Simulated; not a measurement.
`F[SiH]([AlH2])[AlH][Cl]` + H₂ → `F[SiH2][AlH2]` + `[AlH2][Cl]` at 700 K and 1 bar (hydrogenolysis of the Si–Al bond).

Computed with an electronic-structure code on PBE0-D4/def2-TZVP structures; ΔE is electronic, products minus reactants. CCSD(T)/CBS adds triple-zeta CCSD(T) − MP2 to the extrapolated MP2 energy (def2 sets, frozen cores). This one scheme is used for every species. One conformer a species, not always the lowest. Close contacts that the SMILES don't draw, and that count in the energies: Cl···Al 2.51 Å in `F[SiH]([AlH2])[AlH][Cl]`.

| species | CCSD(T)/CBS energy (Eh) | H − E (kJ/mol) | S (J/(mol·K)) |
| --- | --- | --- | --- |
| `F[SiH]([AlH2])[AlH][Cl]` | -1335.18990 | 179.2 | 520.6 |
| H₂ | -1.17544 | 46.8 | 155.3 |
| `F[SiH2][AlH2]` | -633.31837 | 146.3 | 404.2 |
| `[AlH2][Cl]` | -703.04476 | 73.9 | 303.9 |

H − E and S are ideal-gas, rigid-rotor, harmonic terms from PBE0-D4/def2-TZVP, for one conformer and one mirror image of each species. For small species the MP2-based limit differs from directly extrapolated CCSD(T) by up to some mEh (0.8 for H₂); such offsets cancel only in part. 1 Eh = 2625.50 kJ/mol, R = 8.31446 J/(mol·K).

Problem. By hand: ΔE, ΔH, ΔS and ΔG.

Solution. ΔE = (-633.31837) + (-703.04476) − (-1335.18990) − (-1.17544) = 0.00221 Eh = 5.8 kJ/mol. Δ(H − E) = 146.3 + 73.9 − 179.2 − 46.8 = -5.8, so ΔH = 0.0 kJ/mol. ΔS = 404.2 + 303.9 − 520.6 − 155.3 = 32.2 J/(mol·K). ΔG = 0.0 − 700 × (32.2)/1000 = -22.5 kJ/mol.

Problem. By hand: the equilibrium constant, and the temperature at which ΔG would vanish if ΔH and ΔS stayed fixed.

Solution. log₁₀ K = −ΔG/(RT ln 10) = 1.7. With ΔH or ΔS at zero there is no such temperature.

TΔS isn't small against ΔH here. A doubt of 5 kJ/mol in ΔE shifts log₁₀ K by 0.4 here. Other conformers and mirror images would add mixing entropy, several J/(mol·K) or more a flexible species. Modes under 60 cm⁻¹, often nearly free rotors, make the harmonic entropy too high. These are equilibria of isolated gas molecules and say nothing of rates. Largest T1 diagnostic: 0.013 (customary marks: 0.02 for closed shells, 0.045 for open ones).

Wall-clock times of runs on species here (2 to 9 atoms): PBE0-D4/def2-TZVP relaxation (4 runs), 0.15 to 39 s each; PBE0-D4/def2-TZVP vibrational analysis (4 runs), 0.15 s to 2.7 min each. They ran on 2 to 4 threads of Arm Neoverse V1 or Arm Neoverse V2 (where recorded). Some hosts were shared, so the times are rough. The program was a development build.
